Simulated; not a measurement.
The numbers below are computed, except where a source is named.
Dispersion coefficients C6 (hartree bohr^6) between ground-configuration atoms and ions, from the Casimir-Polder integral (3/pi) of alpha_A(iw) alpha_B(iw). Code: a radial shooting solver on a logarithmic mesh with Libxc functionals. Model: scalar-relativistic Kohn-Sham, LDA (Slater exchange, VWN5 correlation), spin-polarised, spherical densities, finite nucleus; open shells are filled with parallel spins first (spin-orbit coupling, left out, can overturn this in heavy ions); Fermi nuclear charge, rms radius of each element as measured or else 0.836 A^(1/3) + 0.57 fm. Response by self-consistent Sternheimer equations with the Hartree and adiabatic LDA kernel, the relativistic mass of each level held fixed and spin-orbit coupling left out. For heavy and open-shell atoms this level of theory can miss by tens of per cent.

C6,Sm+,Ta,Re,O2+,Bh,Mn,At+
Sm+,661.5,,,,,,
Ta,792.7,967.5,,,,,
Re,657.7,809.9,683.5,,,,
O2+,30.40,38.52,34.13,2.314,,,
Bh,633.2,786.6,670.0,35.38,663.6,,
Mn,630.7,763.9,634.7,28.79,611.3,607.1,
At+,357.5,451.3,391.3,22.86,395.3,344.9,244.1

Static polarisabilities (bohr^3): Sm+ ([Xe] 4f6 6s1) 75.04, Ta ([Xe] 4f14 5d3 6s2) 77.30, Re ([Xe] 4f14 5d5 6s2) 58.97, O2+ ([He] 2s2 2p2) 1.730, Bh ([Rn] 5f14 6d5 7s2) 51.91, Mn ([Ar] 3d5 4s2) 65.82, At+ ([Hg] 6p4) 24.36. The combination rule 2 Ca Cb / ((alpha_b/alpha_a) Ca + (alpha_a/alpha_b) Cb) gives 635.0 for Mn-Re, against 634.7 from the integral.

Cost: 7 timed runs behind this took 0.38 to 7.1 s of wall time each (median 3.4 s), on one thread (processor not recorded).
